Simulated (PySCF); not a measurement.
Molecule: `FCC1=C[C@H](F)[Se]C1`, C₅H₆F₂Se.

Cartesian coordinates in Å; atom numbers follow the order of the lines, from 1:
```xyz
14

F    -2.1531   -1.3402    0.8860
C    -1.8757   -0.3156    0.0237
C    -0.4052   -0.0414   -0.0566
C     0.5229   -0.7047    0.6156
C     1.9487   -0.2925    0.4640
F     2.4069    0.2931    1.6168
Se    1.9864    1.0144   -1.0246
C     0.0139    1.0673   -0.9687
H    -2.4176    0.5664    0.3874
H    -2.2717   -0.6059   -0.9577
H     0.2980   -1.4923    1.3168
H     2.6330   -1.1217    0.2495
H    -0.3693    0.9344   -1.9817
H    -0.3180    2.0381   -0.5927
```

Frames of a GFN2-xTB Langevin trajectory at 300 K; GIAO PBE0/pcSseg-1 shieldings in PySCF, gas phase, non-relativistic; equivalent atoms averaged within each frame.

Shifts are taken against calculated references (same method and geometry level): ¹⁹F (170.95 ppm) vs CFCl3; ¹³C (186.93 ppm) and ¹H (31.72 ppm) against TMS; ⁷⁷Se (1758.31 ppm) against Me2Se. The references are static minima.

Question: How do the shifts (ppm) fluctuate along the trajectory?

Answer: 
```
         time (fs)      F6      F1     C3     C4     C5    C2    C8  Se7   H12   H11
               250  -179.3  -233.9  153.4  133.6  111.9  90.8  46.8  260  7.91  6.83
               425  -179.1  -248.7  153.5  131.7  114.7  84.9  43.6  458  8.46  6.56
               625  -137.6  -260.8  155.4  130.4  123.4  83.4  44.8  325  7.86  5.74
               800  -145.9  -241.2  158.5  127.8  115.4  90.5  41.1  386  7.26  6.14
              1000  -151.7  -254.4  153.7  132.9  113.6  83.6  46.5  923  7.42  6.77
    mean of frames  -158.7  -247.8  154.9  131.3  115.8  86.6  44.6  471  7.78  6.41
standard deviation    19.3    10.6    2.2    2.3    4.5   3.7   2.3  263  0.47  0.46
```

5 frames give an uncertainty of the mean of about the standard deviation over 2.2 at best, since frames this close in time may not be independent; classical motion lacks zero-point vibration, and the reference would need the same averaging.

Cost: 4 timed runs behind this (PBE0/pcSseg-1 NMR shielding; inputs of 14 atoms) took 26 to 32 s of wall time each, on one thread (processor not recorded).
